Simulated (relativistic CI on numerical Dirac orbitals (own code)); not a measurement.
**Energy levels of Mt¹⁰⁶⁺**

These numbers are calculated, not measured: Dirac-Coulomb-Breit CI, separate exchange-only KLI orbitals for each configuration, model QED, unscaled Slater integrals (own radial code, finite nucleus).

Configurations in the expansion (outside the closed core 1s2): 2s, 2p, 3s, 3p, 3d, 4s, 4p, 4d, 4f, 5s, 5p, 5d, 5f, 5g. Levels of other configurations are missing.

The lowest level is 2s ²S1/2, with 100 % of that term; Hund's rules for 2s give ²S with J = 1/2, in agreement.

```
No.  Configuration  Term    J  E (10³ cm⁻¹)    %  Landé g  Lifetime (s)  jj configuration (%)
  1             2s    ²S  1/2             0  100    1.870                            2s (100)
  2             2p   ²P°  1/2          2600  100    0.532      7.33e-11           2p1/2 (100)
  3             2p   ²P°  3/2         83618  100    1.249      1.50e-15           2p3/2 (100)
  4             3s    ²S  1/2        238544  100    1.946      3.95e-16              3s (100)
  5             3p   ²P°  1/2        239132  100    0.610      1.92e-16           3p1/2 (100)
  6             3p   ²P°  3/2        263372  100    1.296      5.98e-16           3p3/2 (100)
  7             3d    ²D  3/2        263414  100    0.761      9.45e-17           3d3/2 (100)
  8             3d    ²D  5/2        268712  100    1.165      1.18e-16           3d5/2 (100)
  9             4s    ²S  1/2        317886  100    1.972      6.31e-16              4s (100)
 10             4p   ²P°  1/2        318105  100    0.636      3.45e-16           4p1/2 (100)
 11             4p   ²P°  3/2        328132  100    1.313      8.99e-16           4p3/2 (100)
 12             4d    ²D  3/2        328153  100    0.778      2.13e-16           4d3/2 (100)
 13             4f   ²F°  5/2        330412  100    0.837      4.92e-16           4f5/2 (100)
 14             4d    ²D  5/2        330417  100    1.180      2.72e-16           4d5/2 (100)
 15             4f   ²F°  7/2        331463  100    1.124      5.31e-16           4f7/2 (100)
 16             5s    ²S  1/2        353016  100    1.983      1.06e-15              5s (100)
 17             5p   ²P°  1/2        353121  100    0.647      6.11e-16           5p1/2 (100)
 18             5p   ²P°  3/2        358156  100    1.320      1.46e-15           5p3/2 (100)
 19             5d    ²D  3/2        358168  100    0.786      4.08e-16           5d3/2 (100)
 20             5f   ²F°  5/2        359326  100    0.844      9.28e-16           5f5/2 (100)
 21             5d    ²D  5/2        359329  100    1.188      5.20e-16           5d5/2 (100)
 22             5g    ²G  7/2        359867  100    0.876      1.68e-15           5g7/2 (100)
 23             5f   ²F°  7/2        359868  100    1.131      1.01e-15           5f7/2 (100)
 24             5g    ²G  9/2        360183  100    1.099      1.74e-15           5g9/2 (100)
```

Energies count from the lowest computed level; ° marks odd parity; lifetimes are radiative, by E1, M1, E2, M2 decay to levels of this space only. Filled j subshells are mostly left out of the jj labels.

The mean weight of the leading LS term, summed over parents, in these 24 levels is 100 %, and that of the leading jj configuration (from the same eigenvectors) 100 %.

At this charge energies of transitions that change n are usually good to better than 1 %, and those within a shell (Δn = 0) to a few per cent.

Timing: the calculation behind this needed 0.77 s of wall time on one thread (processor not recorded).
